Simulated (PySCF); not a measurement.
Cl₃GaH₂O, neutral, multiplicity 1.

```xyz
7

Ga     0.0572     0.0561     0.0000
Cl    -0.9989     0.4728    -1.8533
Cl     2.2054     0.1369     0.0000
Cl    -0.9989     0.4728     1.8533
O     -0.4190    -1.9811     0.0000
H     -0.9748    -2.1467     0.7819
H     -0.9748    -2.1467    -0.7819
```
Charge 0, spin multiplicity 1.

Coordinates come from a B3LYP-D3(BJ)/def2-SVP optimisation. The structure was generated by enumeration; whether it is a known compound was not checked.

Computed with PBE/pcSseg-1 (PySCF). Non-relativistic, no solvent.

Computed absolute GIAO shielding of each atom: isotropic value and principal components (ppm):
```
atom  σ(iso)     σ11     σ22     σ33   span
----  ------  ------  ------  ------  -----
Ga1   1411.7  1140.4  1497.7  1597.0  456.6
Cl2    851.9   734.7   782.4  1038.7  304.0
Cl3    853.0   755.8   766.4  1036.9  281.1
Cl4    851.9   734.7   782.4  1038.7  304.0
O5     251.0   193.3   266.3   293.3  100.1
H6      28.2    20.1    25.7    38.7   18.7
H7      28.2    20.1    25.7    38.7   18.7
```
